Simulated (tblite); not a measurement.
Compound: C4H9NP2.
SMILES with atom numbers: `[CH2:1]=[CH:2]/[P:3]=[P:4]/[N:5]([CH3:6])[CH3:7]` (hydrogens: H8, H9 on C1; H10 on C2; H11, H12, H13 on C6; H14, H15, H16 on C7)

Computed geometry: GFN2-xTB, gas phase.

(1) Give the optimised bond lengths and angles.

Results:

(1) 
| bond | length (bohr) |
| --- | --- |
| C1=C2 | 2.507 |
| C2–P3 | 3.417 |
| P3=P4 | 3.866 |
| P4–N5 | 3.161 |
| N5–C6, N5–C7 | 2.724 |
| C1–H8 | 2.038 |
| C1–H9 | 2.038 |
| C2–H10 | 2.050 |
| C6–H11 and 5 like bonds | 2.064 |

Bonds in one row agree within 0.02 bohr and their mean is given. A selection of angles:
| angle | degrees |
| --- | --- |
| C2–C1–H8 | 121.6 |
| C2–C1–H9 | 121.8 |
| H8–C1–H9 | 116.6 |
| C1–C2–P3 | 127.1 |
| C1–C2–H10 | 119.6 |
| P3–C2–H10 | 113.2 |
| C2–P3–P4 | 97.4 |
| P3–P4–N5 | 102.8 |
| P4–N5–C6 | 123.3 |
| P4–N5–C7 | 120.1 |
| C6–N5–C7 | 116.6 |
| N5–C6–H11 | 109.9 |
| N5–C6–H12 | 110.7 |
| H11–C6–H12 | 109.4 |
| H12–C6–H13 | 107.5 |

Dihedral angles: C1–C2–P3–P4 -38° (synclinal); C2–P3–P4–N5 179° (antiperiplanar); P3–P4–N5–C6 -1° (synperiplanar). The mirror-image conformer, all signs reversed, is as good.

N5 (nitrogen bonded to 2 C and P) is planar (angles 123.3°, 120.1° and 116.6°, sum 360.0°, 0.02 Å off the plane of its three neighbours). Of the pairs four or more bonds apart, P3···H13 is among the closest relative to their van der Waals radii: 2.78 Å, 93 % of the sum of Bondi's values.

Point group: C1 (no symmetry element, even within 0.4 Å). GFN2-xTB frequencies show an imaginary mode (36i cm⁻¹), so the point is no minimum at that level. 3 starts were optimised and ended at 0.00, 0.02 and 7.52 kcal/mol (GFN2-xTB); the lowest of these is shown.
